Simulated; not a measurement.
Start from `OC[O][Zn][Br]` and change one atom or group to get `OCOCO`.

PBE0-D4/def2-TZVP geometries, multiplicity 1. Each molecule was computed in one conformer, which needn't be the lowest.

Scalar relativity is left out up to krypton.

```
                                          property  `OC[O][Zn][Br]`
           HOMO–LUMO gap (ωB97M-V/def2-TZVPP) / eV            10.85
                HOMO energy (PBE0/def2-TZVPP) / eV            -7.63
               HOMO–LUMO gap (PBE/def2-TZVPP) / eV             4.42
                LUMO energy (PBE0/def2-TZVPP) / eV            -0.81
size of the dipole moment (ωB97M-V/def2-TZVPP) / D             3.54
                 HOMO energy (PBE/def2-TZVPP) / eV            -6.14
```

Q: Give the same properties after the change, and the shifts. (Best estimate.)

A: the program gave:
| property | `OCOCO` | shift |
| --- | --- | --- |
| HOMO–LUMO gap (ωB97M-V/def2-TZVPP) / eV | 12.80 | 1.95 |
| HOMO energy (PBE0/def2-TZVPP) / eV | -8.12 | -0.49 |
| HOMO–LUMO gap (PBE/def2-TZVPP) / eV | 6.32 | 1.90 |
| LUMO energy (PBE0/def2-TZVPP) / eV | 0.76 | 1.57 |
| size of the dipole moment (ωB97M-V/def2-TZVPP) / D | 1.71 | -1.83 |
| HOMO energy (PBE/def2-TZVPP) / eV | -6.46 | -0.32 |

With PBE0 the HOMO falls by 0.49 eV and the LUMO rises by 1.57 eV, so the gap widens by about 2.06 eV. PBE moves the HOMO by -0.32 eV and ωB97M-V by -0.57 eV. Dipoles are sizes alone; their direction can turn.

Spin–orbit coupling is left out; it splits and shifts lone-pair levels of the heavy atoms by tenths of an eV.

Positive LUMOs are unbound, so they and the gaps depend on the basis.

Wall times of runs on species here (8 to 11 atoms): PBE0-D4/def2-TZVPP single point (2 runs), 2.2 to 6 s each; wB97M-V/def2-TZVPP single point (2 runs), 9 to 20 s each; B97M-V/def2-TZVPP single point, 15 s; PBE0-D4/def2-TZVP relaxation (2 runs), 28 s to 2.1 min each; PBE0-D4/def2-TZVP vibrational analysis, 3.6 min. They ran on 4 threads of Arm Neoverse V1. The hosts were shared with other jobs. The program was a development build.
